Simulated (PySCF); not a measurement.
## [Ra(H2O)]2+ at several levels of theory

Computed with PySCF 2.14.0 (density fitting, no spin-orbit coupling) at the geometry relaxed with TPSS:

```xyz
4
[Ra(H2O)]2+ (singlet)
Ra    0.0000    0.0000   -0.1135
O     0.0000    0.0000    2.5673
H     0.7686    0.0000    3.1806
H    -0.7686    0.0000    3.1806
```

```tsv
level	basis	state	HOMO (eV)	gap (eV)	charge on Ra1 (e)	dipole about the centre of mass (D)	largest force component (eV/Å)
TPSS	Ra CRENBL with ECP78, O def2-SVP, H def2-SVP	singlet	-17.34	6.37	1.82	2.45	0.00
r2SCAN	the same	singlet	-17.65	7.41	1.84	2.38	0.38
TPSSh	the same	singlet	-18.09	7.38	1.83	2.40	0.25
BLYP	the same	singlet	-17.13	5.77	1.81	2.53	0.12
HF	the same	singlet	-24.00	15.65	1.89	2.19	1.98
TPSS	Ra CRENBL with ECP78, O def2-TZVP, H def2-TZVP	singlet	-17.57	6.60	1.90	2.35	0.51
```

Charges are Mulliken's, which hang on the basis. The relaxation used the grid (50, 194), these runs (75, 302) or, all-electron (x2c bases, spin-free X2C Hamiltonian), (99, 590).

Task: What does TPSS with Ra cc-pVDZ-X2C, O x2c-SVPall, H x2c-SVPall give here?

Result: state singlet, HOMO (eV) -17.36, gap (eV) 6.10, charge on Ra1 (e) 1.80, dipole about the centre of mass (D) 2.34, largest force component (eV/Å) 0.07. Time: 19 s on 2 threads of Arm Neoverse V1, on a shared host, from free ions and atoms.

No frequency check is given that shows the relaxed geometry to be a minimum.
